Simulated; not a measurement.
Initial-state core-level shifts of the protactinium ion Pa+ when its valence configuration changes from [Rn] 5f2 7s2. All-electron calculation, Dirac Kohn-Sham, PBEsol, spin-unpolarised, spherical densities, finite nucleus; open shells fill j = l - 1/2 first; Fermi nuclear charge, rms radius 5.6995 fm. Program: a radial shooting solver on a logarithmic mesh with Libxc functionals. Shifts are changes of the shell-averaged eigenvalues in eV (positive: less bound); the change of the density at the nucleus, which sets a Mossbauer isomer shift, is in e/bohr^3, on a base of 5.715e+06.

| valence | 2s | 3s | 3d | 5s | density at nucleus |
|---|---|---|---|---|---|
| 5f2 6d2 | +2.850 | +2.803 | +2.815 | +2.784 | -367.1 |
| 5f1 7s2 7p1 | -7.307 | -7.648 | -7.634 | -7.438 | +186.8 |
| 5f3 7s1 | +5.183 | +5.437 | +5.426 | +5.358 | -276.1 |
| 5f1 6d1 7s2 | -4.600 | -4.962 | -4.940 | -4.794 | +121.0 |
| 5f2 6d1 7s1 | +1.487 | +1.462 | +1.468 | +1.449 | -193.6 |
| 5f2 7s1 7p1 | -0.934 | -0.932 | -0.932 | -0.931 | -155.3 |
| 5f1.5 6d0.5 7s2 | -2.232 | -2.404 | -2.393 | -2.333 | +58.6 |
| 5f4 | +8.584 | +9.003 | +8.985 | +8.928 | -477.3 |
| 5f3.5 6d0.5 | +7.593 | +7.925 | +7.913 | +7.844 | -457.4 |

Run times: 10 timed runs behind this took 0.27 to 0.31 s of wall time each (median 0.28 s), on one thread (processor not recorded).
